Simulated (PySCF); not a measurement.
CH5F3GaN: core ionisation energies

Compound: Ga(NH2Me)F3, CH5F3GaN.
Cartesian coordinates in Å at the PBE0-D3(BJ)/def2-SVP level; atoms count from 1:
```xyz
11
CH5F3GaN angstrom
Ga    -0.294   -0.340   -1.507
N     -0.222   -0.496    0.533
C      0.470    0.669    1.110
H      0.255   -1.366    0.777
H     -1.175   -0.577    0.893
H      0.504    0.629    2.208
H      1.491    0.696    0.707
H     -0.051    1.577    0.779
F      1.426   -0.421   -1.858
F     -1.025    1.256   -1.631
F     -1.279   -1.711   -1.980
```

Computed, not measured: delta-SCF UKS SCAN, pcX-2 on the ionised atom, pcseg-1 elsewhere, spin-free X2C in PySCF 2.14.0. Binding energies are ΔSCF values: E(core-ionised, relaxed orbitals) − E(ground state) at a fixed geometry, referred to the vacuum level.

Task: What binding energy does each computed site have?

Result: 
```json
{"atom(s)": "F9/F10/F11", "environment": "fluorine bonded to Ga", "level": "F 1s", "binding energy (eV)": "690.92", "count": "3"}
{"atom(s)": "N2", "environment": "nitrogen bonded to C, Ga and 2 H", "level": "N 1s", "binding energy (eV)": "408.06", "count": "1"}
{"atom(s)": "C3", "environment": "carbon bonded to N and 3 H", "level": "C 1s", "binding energy (eV)": "293.20", "count": "1"}
```

Task: Which effective nuclear charge Zeff reproduces each element's mean 1s value in the hydrogen-like formula E = 13.606 eV × Zeff²?

Result: C (Z = 6): mean 293.2 eV, Zeff = 4.64, Z − Zeff = 1.36; N (Z = 7): mean 408.1 eV, Zeff = 5.48, Z − Zeff = 1.52; F (Z = 9): mean 690.9 eV, Zeff = 7.13, Z − Zeff = 1.87. Means run over the listed sites, weighted by atom count.

One atom of each set of topologically equivalent atoms was ionised and stands for the set; in this conformer not all members are related by symmetry, and their own values weren't computed. No level of gallium is listed. Geometry: PBE0-D3(BJ)/def2-SVP; no solvent, vibrations or thermal averaging.

Cost: the PySCF run behind this (11 atoms in its input) took 24 s of wall time on one thread of Arm Neoverse V1, with a peak memory of 0.48 GiB. The host was shared, so the time is rough.
